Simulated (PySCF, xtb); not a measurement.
(3S)-3-methyloxolane (C5H10O), SMILES C[C@H]1CCOC1. The values are those of a single conformer.

Harmonic wavenumbers (cm⁻¹) from GFN2-xTB (xtb) at its own minimum, in rising order: 17, 156, 213, 306, 436, 553, 663, 850, 897, 940, 956, 965, 983, 1036, 1085, 1128, 1146, 1151, 1165, 1195, 1224, 1270, 1286, 1312, 1314, 1349, 1413, 1478, 1493, 1498, 1499, 1502, 2866, 2870, 2941, 2947, 2952, 2989, 3024, 3032, 3035, 3041.

Question: What does PBE-D3(BJ)/def2-SVP (PySCF 2.14.0) give at its own minimum? (Estimate from the structure and the level; the computed values follow.)

Answer: 79, 182, 231, 296, 423, 541, 661, 810, 857, 897, 916, 928, 945, 977, 1071, 1106, 1126, 1135, 1152, 1190, 1218, 1247, 1275, 1300, 1326, 1348, 1360, 1412, 1418, 1422, 1446, 1459, 2882, 2912, 2958, 2965, 2974, 2990, 2991, 3048, 3051, 3059. Paired by order, the mean absolute difference is 28 cm⁻¹ and the zero-point energies are 88.9 and 88.0 kcal/mol.
